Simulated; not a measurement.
P V, 11 electrons, occupied as [He] 2s2 2p5 3s1 3p1 (not the ground configuration). All-electron calculation, scalar-relativistic Kohn-Sham, SCAN, spin-polarised, spherical densities, finite nucleus; open shells are filled with parallel spins first; meta-GGA in the generalised Kohn-Sham scheme; Fermi nuclear charge, rms radius 3.1889 fm. Program: a radial shooting solver on a logarithmic mesh with Libxc functionals.

Normalised radial functions P(r) = r R(r), r in bohr:

r         2s down  2p down
0.004897   0.1455   0.0027
0.006326   0.1836   0.0044
0.008171   0.2302   0.0073
0.01056    0.2861   0.0118
0.01363    0.3516   0.0192
0.01761    0.4259   0.0310
0.02275    0.5056   0.0496
0.02916    0.5822   0.0775
0.03766    0.6496   0.1212
0.04865    0.6883   0.1864
0.06284    0.6748   0.2807
0.08118    0.5811   0.4113
0.1049     0.3812   0.5822
0.1355     0.0620   0.7900
0.175     -0.3607   1.0187
0.226     -0.8271   1.2332
0.292     -1.2322   1.3813
0.3771    -1.4535   1.4073
0.4872    -1.4132   1.2759
0.6293    -1.1293   1.0029
0.8129    -0.7233   0.6598
1.05      -0.3551   0.3477
1.356     -0.1264   0.1391
1.738     -0.0308   0.0401
2.245     -0.0043   0.0070
2.9       -0.0003   0.0007
3.747     0.0000   0.0000
4.84      0.0000   0.0000
6.252     0.0000   0.0000
8.076     0.0000   0.0000
10.43     0.0000   0.0000

2s down: eigenvalue -253.87 eV, 1 radial node at r = 0.141 bohr, <r> = 0.505 bohr, 90 % of the charge inside 0.788 bohr. 2p down: eigenvalue -203.22 eV, 0 radial nodes, <r> = 0.465 bohr, 90 % of the charge inside 0.770 bohr.

Empty levels of this run are not shown, since the potential may be unsettled where no density lies.

Run time: the run behind this took 0.2 s of wall time on one thread (processor not recorded).
